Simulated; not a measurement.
Species: At I. Configuration: [Xe] 4f14 5d10 6s1 6p5 7s1 (not the ground configuration).

Method: Dirac Kohn-Sham, PBE, spin-unpolarised, spherical densities, point nucleus; open shells fill j = l - 1/2 first; computed with a radial shooting solver on a logarithmic mesh with Libxc functionals.

Energy parts (eV):
total: -623873.90
kinetic: 736908.36
electron-nucleus: -1587375.48
Hartree: 237898.41
exchange-correlation: -11305.18

Orbitals (lengths in bohr, moments of r in powers of bohr; r(90%) holds 90 % of the orbital's charge):
orbital	occ.	eigenvalue (eV)	r(90%)	<1/r>
1s1/2	2	-95763.85	0.0281	107.4
2s1/2	2	-17348.20	0.100	26.72
2p1/2	2	-16679.77	0.0872	26.64
2p3/2	4	-14079.00	0.0995	20.80
3s1/2	2	-4236.022	0.244	9.780
3p1/2	2	-3934.093	0.235	9.682
3p3/2	4	-3347.773	0.259	8.149
3d3/2	4	-2857.886	0.233	8.051
3d5/2	6	-2734.646	0.240	7.719
4s1/2	2	-1001.693	0.520	4.167
4p1/2	2	-869.3453	0.527	4.054
4p3/2	4	-722.9260	0.576	3.526
4d3/2	4	-508.8998	0.595	3.334
4d5/2	6	-481.6071	0.610	3.218
4f5/2	6	-202.7418	0.653	2.906
4f7/2	8	-196.2481	0.662	2.861
5s1/2	2	-191.1902	1.12	1.771
5p1/2	2	-143.9592	1.20	1.652
5p3/2	4	-114.1283	1.32	1.458
5d3/2	4	-47.0229	1.63	1.200
5d5/2	6	-43.0835	1.68	1.157
6s1/2	1	-23.5816	2.76	0.6795
6p1/2	2	-12.6704	3.33	0.5688
6p3/2	3	-9.2689	3.81	0.4938
6d3/2	0	-0.3406	11.8	0.1897
6d5/2	0	-0.2833	12.5	0.1774
7s1/2	1	-2.0644	8.65	0.2138
7p1/2	0	-0.7551	12.2	0.1514
7p3/2	0	-0.5671	13.6	0.1350

The highest occupied level is 7s1/2 at -2.064 eV. Summed over all electrons, <r^2> = 105.1 bohr^2, which gives a Langevin (diamagnetic) susceptibility term of -83.3 x 10^-6 cm^3/mol.

Cost: the calculation behind this took 0.25 s of wall time on one thread of Arm Neoverse V2. The host was shared with other jobs.
